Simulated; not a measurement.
All-electron atom: Lv in [Rn] 5f14 6d10 7s2 7p4 (a chosen configuration; the ground configuration is not known).

Calculated with a radial shooting solver on a logarithmic mesh with Libxc functionals: Dirac Kohn-Sham, PBE, spin-unpolarised, spherical densities, finite nucleus; open shells are shared between the two j in proportion to 2j + 1; Fermi nuclear charge, rms radius 6.12 fm (estimated from 0.836 A^(1/3) + 0.57 fm).

Energy parts (hartree):
part                        energy
total                  -52239.2543
kinetic                 77911.0163
electron-nucleus      -147737.4839
Hartree                 18344.1370
exchange-correlation     -756.9237

Orbitals (lengths in bohr, moments of r in powers of bohr):
| orbital | occ. | eigenvalue (hartree) | <r^2> |
|---|---|---|---|
| 1s1/2 | 2 | -7753.391 | 0.0001238 |
| 2s1/2 | 2 | -1604.094 | 0.001744 |
| 2p1/2 | 2 | -1570.021 | 0.001095 |
| 2p3/2 | 4 | -1080.577 | 0.002242 |
| 3s1/2 | 2 | -433.6633 | 0.01164 |
| 3p1/2 | 2 | -415.5540 | 0.01005 |
| 3p3/2 | 4 | -296.4654 | 0.01603 |
| 3d3/2 | 4 | -266.7197 | 0.01168 |
| 3d5/2 | 6 | -247.3722 | 0.01317 |
| 4s1/2 | 2 | -126.3418 | 0.05236 |
| 4p1/2 | 2 | -117.1336 | 0.05034 |
| 4p3/2 | 4 | -82.79760 | 0.07410 |
| 4d3/2 | 4 | -68.20529 | 0.06986 |
| 4d5/2 | 6 | -62.89531 | 0.07645 |
| 4f5/2 | 6 | -43.80256 | 0.06462 |
| 4f7/2 | 8 | -42.22197 | 0.06749 |
| 5s1/2 | 2 | -34.15167 | 0.2000 |
| 5p1/2 | 2 | -29.90558 | 0.2053 |
| 5p3/2 | 4 | -19.82036 | 0.2973 |
| 5d3/2 | 4 | -13.56632 | 0.3298 |
| 5d5/2 | 6 | -12.17781 | 0.3608 |
| 6s1/2 | 2 | -6.91971 | 0.7943 |
| 6p1/2 | 2 | -5.29701 | 0.8860 |
| 5f5/2 | 6 | -4.71190 | 0.4654 |
| 5f7/2 | 8 | -4.39855 | 0.4874 |
| 6p3/2 | 4 | -2.99417 | 1.372 |
| 6d3/2 | 4 | -1.06913 | 2.105 |
| 6d5/2 | 6 | -0.86449 | 2.411 |
| 7s1/2 | 2 | -0.77080 | 4.357 |
| 7p1/2 | 1.33333 | -0.38495 | 6.239 |
| 7p3/2 | 2.66667 | -0.14889 | 13.05 |

The highest occupied level is 7p3/2 at -4.052 eV. Summed over all electrons, <r^2> = 98.16 bohr^2, which gives a Langevin (diamagnetic) susceptibility term of -77.7 x 10^-6 cm^3/mol.

Time and hardware: the calculation behind this took 0.26 s of wall time on one thread (processor not recorded).
